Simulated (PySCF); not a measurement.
**Excitation energy of Es by level of theory**

Es [Rn] 5f11 7s2 (high-spin determinant) → Es [Rn] 5f10 6d1 7s2 (high-spin determinant), as a difference of total energies. Computed with PySCF 2.14 in cc-pVDZ-X2C (9s8p6d4f1g, 100 functions), with the spin-free X2C one-electron Hamiltonian (Gaussian nucleus). Correlated levels: valence: [Xe] 4f14 5d10 frozen; valence and next inner shell: [Kr] 4d10 4f14 frozen. The calculations carry no spin-orbit coupling.

| method | excitation energy (eV) |
| --- | --- |
| UHF | 1.060 |
| LDA | 4.035 |
| PBE | 3.840 |
| PBE0 | 3.274 |
| r2SCAN | 3.211 |
| MP2 (valence) | 3.578 |
| SCS-MP2 (valence) | 3.505 |
| MP2 (valence and next inner shell) | 3.555 |
| SCS-MP2 (valence and next inner shell) | 3.390 |

Problem. How much does correlation contribute at MP2 (valence and next inner shell)?

Solution. 3.555 − (1.060) = 2.495 eV, measured against UHF.

A first-order spin-orbit estimate (lowest level to lowest level, LS coupling) adds 0.209 eV.

One determinant can mix LS terms or lose the atom's symmetry, so its energy needn't be that of a pure term.
